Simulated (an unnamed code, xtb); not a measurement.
## CH3F2Ge+: which of two structures lies lower

Structure X is `F[CH2][GeH+][F]`, a singlet and structure Y is a singlet given by its coordinates. Both are isolated ions in the gas phase, relaxed with PBE0-D3(BJ)/def2-SVP; the shapes shown needn't be the lowest conformers.

X (Å):

```tsv
atom	x (Å)	y (Å)	z (Å)
C	-1.3426	-0.2164	0.1353
F	1.4158	-1.0273	-0.9533
F	-1.8612	0.6975	0.9645
Ge	0.5987	0.0552	0.0593
H	-1.7233	-0.1178	-0.8997
H	1.5567	1.0461	0.7239
H	-1.5104	-1.2534	0.4850
```

Y (Å):

```yaml
atoms:
  - { symbol: C, position_ang: [0.0069, 0.4721, -0.7325] }
  - { symbol: F, position_ang: [-0.9794, -0.0433, 0.2222] }
  - { symbol: F, position_ang: [0.8527, -1.1610, 1.7514] }
  - { symbol: Ge, position_ang: [-0.8496, -1.1438, 1.9546] }
  - { symbol: H, position_ang: [-0.2636, 0.0190, -1.6915] }
  - { symbol: H, position_ang: [-0.1290, 1.5582, -0.7217] }
  - { symbol: H, position_ang: [0.9894, 0.1557, -0.3667] }
```

Close contacts (Å): C1–F2 1.47, F2–Ge4 2.06, F3–Ge4 1.71, C1–H5 1.09, C1–H6 1.09, C1–H7 1.10.

Problem. Estimate which is lower in electronic energy at CCSD(T)/def2-TZVP, and by roughly how much.

Solution. The CCSD(T)/def2-TZVP calculation puts structure Y lower, by 37.6 kcal/mol.

The same difference at several levels:

| level | geometry | E(Y) − E(X) (kcal/mol) | departure from the last row (kcal/mol) | job, with rough time for the two |
| --- | --- | --- | --- | --- |
| PBE0-D3(BJ)/def2-SVP | PBE0-D3(BJ)/def2-SVP | −37.7 | −0.2 | optimisation, 38 s |
| HF/def2-TZVP | PBE0-D3(BJ)/def2-SVP | −40.1 | −2.6 | part of the CCSD(T) run |
| MP2/def2-TZVP | PBE0-D3(BJ)/def2-SVP | −36.4 | +1.1 | part of the CCSD(T) run |
| CCSD(T)/def2-TZVP | PBE0-D3(BJ)/def2-SVP | −37.6 |  | single point, 2 min |

The levels shown agree on the order. The largest departure from CCSD(T)/def2-TZVP is that of HF/def2-TZVP, 2.6 kcal/mol. Levels run at GFN2-xTB geometries aren't shown.

With harmonic frequencies from PBE0-D3(BJ)/def2-SVP (ideal gas, rigid rotor, one conformer each, 298.15 K, 1 atm): the zero-point term adds +2.2 kcal/mol; ΔH is −35.0 and ΔG −36.0 kcal/mol.

The correlated steps freeze 12 core orbitals; the filled d shell of Ge is correlated, in a basis made for valence electrons. Programs: unnamed code; the last row on 2 threads of Arm Neoverse V1 on a shared host.
